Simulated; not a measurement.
A set of 12 reactions (group exchange), with CCSD(T)/CBS values in kJ/mol:

```
                                                                           reaction      ΔE
                 `C[CH2][AlH][SiH3]` + `C=CC=S` → `C=C([SiH3])C=S` + `C[CH2][AlH2]`    23.5
                            `C[SiH](C)[AlH2]` + GeH₄ → `C[SiH](C)[GeH3]` + `[AlH3]`   -23.1
            `O[SiH2][SnH2][SiH3]` + `N=CCCl` → `[SiH3][SnH2][CH2]Cl` + `N=C[SiH2]O`    24.7
                `OC(S)(S)[SeH]` + `N[SiH2][SiH3]` → `N[SiH2][SiH2][SeH]` + `OC(S)S`  -121.7
                      `C#C[SiH2][GaH2]` + `CC(C)=O` → `C#CCC(C)=O` + `[SiH3][GaH2]`    62.2
                                            `C=C[Se]C=N` + BH₃ → `B[Se]C=C` + `C=N`  -127.8
                        `O[SiH2]N[SiH2][SiH3]` + `C=C` → `C=C[SiH2]N[SiH2]O` + SiH₄    -7.2
                                      `CC(O)(F)CF` + `CCOCF` → `FCCCOCF` + `CC(O)F`    14.7
            `[CH3][Ga]([F])[SiH3]` + `O=COCI` → `[CH3][Ga]([F])[I]` + `O=COC[SiH3]`  -145.9
               `CCC(=O)N(C)C` + `[SiH3][SiH2]I` → `C[SiH]([SiH3])I` + `CC(=O)N(C)C`   -50.8
                                                   `B[TeH]` + `C=C` → `BC=C` + H₂Te    57.4
`B[SiH](C)[SiH3]` + `[CH2]1[SiH2][GeH2]1` → `[SiH3][SiH]1[CH2][GeH2]1` + `B[SiH2]C`    -6.0
```

Program: an electronic-structure code. Geometries: PBE0-D4/def2-TZVP. ΔE: electronic, gas phase. CCSD(T)/CBS adds triple-zeta CCSD(T) − MP2 to the extrapolated MP2 energy (def2 sets, frozen cores). This one scheme is used for every species. Functionals use def2-TZVPP. B3LYP here is the variant with VWN-RPA as its local correlation; programs differ in this. Elements past krypton have def2 core potentials. For Ga, Ge, I, Se, Sn, Te outer-core shells are correlated without core-valence functions, which leaves a few kJ/mol of doubt a bond. Scalar relativity is left out up to krypton. Each species was taken in one conformer, which may not be the lowest.

Problem. Give the mean, mean absolute and largest difference (level minus CCSD(T)/CBS, kJ/mol) for: PBE-D4, r2SCAN-D4, PBE0-D4, B3LYP-D4, ωB97X-V, ωB97M-V, B2PLYP, B3LYP, MP2/def2-TZVPP, MP2/def2-QZVPP, SCS-MP2/def2-QZVPP, HF/CBS(def2), MP2/CBS(def2), CCSD/CBS(def2). (An estimate is asked.)

Solution. The program gave:
| level | mean | mean absolute | largest |
| --- | --- | --- | --- |
| PBE-D4 | 5.4 | 7.5 | 14.8 |
| r2SCAN-D4 | 2.3 | 4.5 | 10.5 |
| PBE0-D4 | 2.7 | 5.9 | 14.7 |
| B3LYP-D4 | 0.8 | 3.3 | 10.5 |
| ωB97X-V | -0.2 | 3.2 | -9.1 |
| ωB97M-V | -2.0 | 3.6 | -9.6 |
| B2PLYP | 0.0 | 2.3 | 6.0 |
| B3LYP | 1.5 | 4.3 | -8.8 |
| MP2/def2-TZVPP | -1.9 | 3.7 | -9.1 |
| MP2/def2-QZVPP | -2.1 | 3.9 | -10.0 |
| SCS-MP2/def2-QZVPP | -2.0 | 4.0 | -8.8 |
| HF/CBS(def2) | -4.9 | 8.4 | -27.4 |
| MP2/CBS(def2) | -2.2 | 4.0 | -10.2 |
| CCSD/CBS(def2) | -0.9 | 1.2 | -4.3 |

The largest T1 diagnostic in the set is 0.016, for `C=C([SiH3])C=S` (customary mark 0.02).

CCSD(T)/CBS is a level of theory with its own doubt, and the functionals carry their triple-zeta basis error, so these figures describe this set and don't rank the functionals.

Wall times of runs on species here (3 to 18 atoms): PBE-D4/def2-TZVPP single point (47 runs), 0.3 to 14 s each on 2 to 4 threads, plus one NVIDIA H100 GPU for 6 of the runs; B3LYP-D4/def2-TZVPP single point (47 runs), 0.35 to 24 s each on 2 to 4 threads, plus one NVIDIA H100 GPU for 6 of the runs; wB97X-V/def2-TZVPP single point (47 runs), 0.75 to 25 s each on 2 to 4 threads, plus one NVIDIA H100 GPU for 6 of the runs; CCSD(T)/def2-QZVPP single point (9 runs), 3 s to 7.5 min each on 2 threads, plus one NVIDIA H100 GPU for 2 of the runs; PBE0-D4/def2-TZVP relaxation (47 runs), 1.1 s to 4.4 min each on 2 to 4 threads, plus one NVIDIA H100 GPU for 6 of the runs; PBE0-D4/def2-TZVP vibrational analysis (32 runs), 1.5 s to 8.5 min each on 2 to 4 threads, plus one NVIDIA H100 GPU for one of the runs. They ran on various AMD EPYC, Arm Neoverse and Intel Xeon processors (where recorded). Some hosts and some GPUs were shared with other jobs. The program was a development build.
